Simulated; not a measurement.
Energy profile

The step: CH₆OSSi ([CH3][SiH]([OH])[SH]) → CH₄SSi ([CH3][SiH][S]) + H₂O (still joined by a long Si–O bond); bonds formed: O2–H4; bonds broken: S3–H4; bonds weakened to dative contacts: Si1–O2 (atoms numbered as in the saddle structure below).

Si1  (-0.683, 0.167, -0.263)
O2  (0.642, 1.101, -1.102)
S3  (-0.991, -0.883, -1.979)
H4  (0.314, 0.353, -1.922)
H5  (-1.635, 1.224, 0.156)
C6  (0.095, -0.601, 1.240)
H7  (1.546, 0.949, -0.799)
H8  (0.906, -1.279, 0.966)
H9  (-0.660, -1.190, 1.768)
H10  (0.467, 0.158, 1.935)
(Å)

Electronic energies by CCSD(T) at an estimated basis limit (MP2 extrapolated from triple and quadruple zeta, plus CCSD(T) − MP2 in triple zeta), on PBE0-D4/def2-TZVP structures; CH₆OSSi, singlet; no counterpoise correction. Computed with an electronic-structure code (basis: def2-TZVPP and def2-QZVPP); correlated methods freeze the cores. Extrapolation: Hartree–Fock as exp(−7.88 √X), correlation as X^−2.97.

Problem. Give the profile in kcal/mol, counted from the start structure. (Judge from chemistry; the value comes from the calculation.)

Solution. Computed:
```csv
point,kcal/mol
start structure,0.00
saddle,38.57
end structure,33.49
"separated: CH₄SSi (linked as [CH3][SiH][S]; Si1, S3, H5, C6, H8, H9, H10; singlet) + H₂O (O2, H4, H7; singlet)",49.40
```

No T1 diagnostic of these runs exceeds 0.016.

For scale, one of the runs: CCSD(T)/def2-TZVPP, 230 basis functions, launched by `dft run in.yaml --threads 4 --pin off --events-out ev --progress --plain --max-ram 9574MiB`. The run took 63 s on 4 CPU threads of an Intel Xeon (shared host), with 3.8 GiB of host memory at its peak.
